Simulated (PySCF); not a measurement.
C2H6AlCl, triplet, geometry from GFN2-xTB (such geometries of metal compounds can be far from the true shape) (a higher spin typed on purpose: for a closed-shell molecule this is an excited state).

Input for PySCF:
```python
from pyscf import gto, scf, dft, solvent

mol = gto.M(
    atom='''
Al    0.27664364    0.58645733    0.37557235
C     1.86366038   -0.79424511   -0.10523736
H     1.48910464   -1.74724887   -0.46464573
H     2.52927026   -0.92151244    0.73957456
H     2.35670155   -0.25398768   -0.90881866
C    -0.26837980   -0.98023549    1.75563119
H    -0.48017367   -1.91904057    1.25416244
H    -1.17868337   -0.56240006    2.17690490
H     0.49088133   -1.09933307    2.51870326
Cl   -1.08089127    0.56038006   -1.18239320
''',
    basis='6-31g*',
    spin=2,
    verbose=4,
)

mf = dft.UKS(mol)
mf.xc = 'pbe0'
mf = mf.PCM()
mf.with_solvent.method = 'IEF-PCM'
mf.with_solvent.eps = 78.3553
mf.with_solvent.vdw_scale = 1.1
mf.kernel()
```

Estimate the total energy that PBE0/6-31G*, IEF-PCM(water) in PySCF returns for this input.

-782.0191 Eh

Give the dipole moment at the level PBE0/6-31G*, IEF-PCM(water).

4.24 D

Give the nuclear repulsion energy at the level PBE0/6-31G*, IEF-PCM(water).

189.4930 Eh

These values belong to the state on which the SCF converged, which isn't shown to be the lowest.

Roughly what does it cost on one core?

around 30 core-seconds (rough).
